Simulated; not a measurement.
**Worked example: the step energy**

An elementary step of CH8ClNSi, closed shell (CH₅ClSi ([CH3][SiH2][Cl]) + NH₃ → SiNH₄Cl ([NH2][SiH2][Cl]) + CH₄; Si–C, H–N broken or loosened, Si–N, C–H formed or tightened). “Start” and “end” are the PBE0-D4/def2-TZVP structures reached by relaxing down either side of its saddle point, with the molecules still in contact.

Basis: def2-TZVPP and def2-QZVPP; cores frozen in the correlated methods.

Energies in eV:

| quantity | end | start |
| --- | --- | --- |
| Hartree–Fock, triple zeta (X = 3) | -23008.90386 | -23008.18325 |
| Hartree–Fock, quadruple zeta (X = 4) | -23009.64542 | -23008.90893 |
| MP2 correlation, X = 3 | -19.88073 | -20.08196 |
| MP2 correlation, X = 4 | -21.44442 | -21.64972 |
| CCSD(T) correlation, X = 3 | -22.24474 | -22.45700 |

Q: Work out the step energy at the basis limit: extrapolate Hartree–Fock as E(X) = E∞ + A exp(−7.88 √X) and the MP2 correlation as E(X) = E∞ + B X^−2.97 (the exponents that Neese and Valeev fitted for def2-TZVPP and QZVPP), then add CCSD(T) − MP2 in triple zeta.

A: Each step is linear, so take the differences first (end − start): Hartree–Fock -0.72061 (X = 3) and -0.73649 (X = 4); MP2 correlation 0.20123 and 0.20530; CCSD(T) correlation 0.21226.
Two points give E∞ = E(4) + w [E(4) − E(3)], with w = 1/(exp(7.88 (2 − √3)) − 1) = 0.1377 for Hartree–Fock and w = 1/((4/3)^2.97 − 1) = 0.7407 for the correlation.
Hartree–Fock: -0.73649 + 0.1377 × (-0.01588) = -0.7387 eV.
MP2 correlation: 0.20530 + 0.7407 × 0.00407 = 0.2083 eV.
CCSD(T) − MP2: 0.21226 − 0.20123 = 0.0110 eV.
Sum: -0.7387 + 0.2083 + 0.0110 = -0.5194 eV, or -11.98 kcal/mol. Plain CCSD(T) in triple zeta gives -0.5083 eV, so the larger basis shifts the result by -0.0111 eV.

No T1 diagnostic of these runs exceeds 0.010.

Labels in which every atom is bracketed show which atoms are joined, not bond orders.

For scale, one of the runs: CCSD(T)/def2-TZVPP, 258 basis functions, launched by `dft run in.yaml --threads 4 --pin off --events-out ev --progress --plain --max-ram 9574MiB`. Hardware: 4 CPU threads of an Arm Neoverse V2, shared host. Wall time 110 s; peak host memory 5.7 GiB.
